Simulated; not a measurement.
`CC(C)(C)C[SiH3]` + `COC=O` → `O=COC[SiH3]` + `CC(C)(C)C`  (formal exchange of groups at the Si–C bond)

Isolated molecules relaxed with PBE0-D4/def2-TZVP; ΔE leaves out vibrations. CCSD(T)/CBS adds triple-zeta CCSD(T) − MP2 to the extrapolated MP2 energy (def2 sets, frozen cores). Functionals use def2-TZVPP. B3LYP here is the variant with VWN-RPA as its local correlation; programs differ in this. One conformer a species, not always the lowest.

`CC(C)(C)C[SiH3]`:

```xyz
20

C     1.157    1.202    1.100
C     0.452    0.275    0.111
C     0.361    0.973   -1.244
C     1.266   -1.008   -0.031
C    -0.953   -0.036    0.652
Si   -2.093   -1.162   -0.334
H     0.603    2.137    1.223
H     2.164    1.451    0.754
H     1.245    0.732    2.083
H    -0.100    0.331   -1.999
H     1.356    1.247   -1.603
H    -0.235    1.887   -1.175
H     0.824   -1.689   -0.763
H     1.332   -1.540    0.923
H     2.285   -0.784   -0.360
H    -1.498    0.905    0.800
H    -0.864   -0.483    1.650
H    -1.527   -2.527   -0.510
H    -3.377   -1.293    0.408
H    -2.399   -0.616   -1.684
```

`COC=O`:

Z-matrix (Å, degrees):
```
C
O 1 1.427
H 1 1.091 2 110.5
H 1 1.087 2 105.9 3 119.7
H 1 1.091 2 110.5 3 -120.5
C 2 1.330 1 115.2 3 60.3
O 6 1.196 2 125.8 1 0.0
H 6 1.100 2 109.2 1 180.0
```

`O=COC[SiH3]`:

```xyz
11

O     0.618    1.644   -1.454
C     1.065    1.617   -0.345
O     0.542    0.975    0.697
C    -0.674    0.245    0.452
Si   -0.322   -1.560   -0.009
H     1.983    2.129   -0.024
H    -1.241    0.299    1.383
H    -1.246    0.738   -0.337
H     0.546   -1.623   -1.209
H     0.352   -2.240    1.127
H    -1.624   -2.224   -0.281
```

`CC(C)(C)C`:

Z-matrix (Å, degrees):
```
C
C 1 1.526
H 1 1.094 2 111.0
H 1 1.094 2 111.1 3 120.0
H 1 1.094 2 111.0 3 -120.0
C 2 1.526 1 109.5 3 -179.9
C 2 1.526 1 109.5 3 60.1
C 2 1.526 1 109.5 3 -59.9
H 6 1.094 2 111.0 1 60.1
H 6 1.094 2 111.0 1 -179.9
H 6 1.094 2 111.0 1 -59.9
H 7 1.094 2 111.1 1 -180.0
H 7 1.094 2 111.0 1 60.0
H 7 1.094 2 111.1 1 -59.9
H 8 1.094 2 111.0 1 -180.0
H 8 1.094 2 111.0 1 60.0
H 8 1.094 2 111.0 1 -60.0
```

```
             level  ΔE (kcal/mol)
            PBE-D4            1.3
           ωB97X-V            1.6
              PBE0            1.0
             B3LYP           -0.1
    MP2/def2-TZVPP            2.3
SCS-MP2/def2-TZVPP            1.9
    MP2/def2-QZVPP            2.3
    CCSD/CBS(def2)            1.7
```

Question: What does CCSD(T)/CBS give? (Best estimate.)

Answer: the program gave: +1.8 kcal/mol. The listed levels differ from it by -0.5, -0.2, -0.8, -1.9, 0.5, 0.1, 0.5, -0.1 kcal/mol.

Largest T1 diagnostic among the species: 0.015.

The D4 term adds +1.5 kcal/mol with B3LYP and +0.9 kcal/mol with PBE0; it sums over pairs of atoms, weighted by their polarisabilities, and B3LYP, whose exchange is more repulsive, gets the larger term. In def2-TZVPP, CCSD(T) changes the Hartree–Fock value by +1.3 kcal/mol (the triples alone add +0.2 kcal/mol) and MP2 changes it by +1.8 kcal/mol.

CCSD(T)/CBS has its own doubt, a few kJ/mol and more with outer-core shells, so smaller differences from it don't rank the levels.

Wall times of runs on species here (8 to 20 atoms): PBE0-D4/def2-TZVPP single point (4 runs), 1 to 15 s each on 2 to 4 threads, plus one NVIDIA H100 GPU for 2 of the runs; PBE-D4/def2-TZVPP single point (4 runs), 1 to 15 s each on 2 to 4 threads, plus one NVIDIA H100 GPU for 2 of the runs; wB97X-V/def2-TZVPP single point (4 runs), 2.5 to 14 s each on 2 to 4 threads, plus one NVIDIA H100 GPU for 2 of the runs; PBE0-D4/def2-TZVP relaxation (4 runs), 9 to 19 s each on 2 to 4 threads, plus one NVIDIA H100 GPU for 2 of the runs; CCSD(T)/def2-TZVPP single point (4 runs), 20 to 42 s each on 2 to 4 threads, plus one NVIDIA H100 GPU for 2 of the runs; PBE0-D4/def2-TZVP vibrational analysis, 68 s on 2 threads. They ran on AMD EPYC 7R13 or AMD EPYC 9R45 (where recorded). Some hosts and some GPUs were shared, and the program was a development build.
